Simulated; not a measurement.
Consider the hydrogenolysis of a B–C bond: `ClB[CH2][SnH3]` + H₂ → `BCl` + `[CH3][SnH3]`.

Program: an electronic-structure code. Geometries: PBE0-D4/def2-TZVP. ΔE: electronic, gas phase. CBS: MP2 limit from def2 TZ/QZ plus the TZ coupled-cluster correction, frozen cores. This one scheme is used for every species. def2 core potentials past Kr. For Sn outer-core shells are correlated without core-valence functions, which leaves a few kJ/mol of doubt a bond. One conformer a species, not always the lowest.

`ClB[CH2][SnH3]`:

Cartesian coordinates in Å:
```
Cl -1.908 -0.809 -1.842
B -1.493 -0.468 -0.163
C -0.614 0.719 0.197
Sn 1.421 -0.068 0.122
H -1.886 -1.258 0.641
H -0.719 1.070 1.225
H -0.603 1.549 -0.510
H 1.850 -0.333 -1.505
H 1.527 -1.520 1.010
H 2.426 1.118 0.825
```

H₂:

Z-matrix (Å, degrees):
```
H
H 1 0.746
```

`BCl`:

Cartesian coordinates in Å:
```
B -0.120 -0.089 0.031
Cl 1.244 0.921 -0.319
H -0.368 -0.322 1.171
H -0.756 -0.511 -0.883
```

`[CH3][SnH3]`:

Z-matrix (Å, degrees):
```
C
Sn 1 2.140
H 1 1.090 2 110.0
H 1 1.090 2 110.0 3 -120.0
H 1 1.090 2 110.0 3 120.0
H 2 1.709 1 110.1 3 -59.7
H 2 1.709 1 110.1 3 -179.7
H 2 1.709 1 110.1 3 60.3
```

| species | CCSD(T)/def2-TZVPP energy (Eh) |
| --- | --- |
| `ClB[CH2][SnH3]` | -739.83227 |
| H₂ | -1.17233 |
| `BCl` | -485.72789 |
| `[CH3][SnH3]` | -255.27077 |

(1) Work out ΔE.

Largest T1 diagnostic among the species: 0.012.

## Answers

(1) ΔE = (-485.72789) + (-255.27077) − (-739.83227) − (-1.17233) = 0.00594 Eh = +15.6 kJ/mol. CCSD(T)/CBS gives +19.4 kJ/mol.

In def2-TZVPP, CCSD(T) changes the Hartree–Fock value by +29.7 kJ/mol (the triples alone add +6.0 kJ/mol) and MP2 changes it by +38.0 kJ/mol. From PBE to PBE0 (25 % exact exchange), in def2-TZVPP and without D4, ΔE moves by −3.7 kJ/mol. The D4 term adds +12.5 kJ/mol with B3LYP and +6.9 kJ/mol with PBE0; it sums over pairs of atoms, weighted by their polarisabilities, and B3LYP, whose exchange is more repulsive, gets the larger term.

B3LYP here is the variant with VWN-RPA as its local correlation; programs differ in this.

Wall times of runs on species here (2 to 10 atoms): PBE0-D4/def2-TZVPP single point (4 runs), 0.05 to 2.9 s each on 2 to 4 threads; PBE0-D4/def2-TZVP vibrational analysis (3 runs), 0.15 to 30 s each on 2 threads; PBE0-D4/def2-TZVP relaxation (4 runs), 0.15 to 63 s each on 2 to 4 threads; CCSD(T)/def2-TZVPP single point (4 runs), 0.1 s to 2.5 min each on 2 to 4 threads. The processor was Arm Neoverse V1 (where recorded). Some hosts were shared with other jobs. The program was a development build.
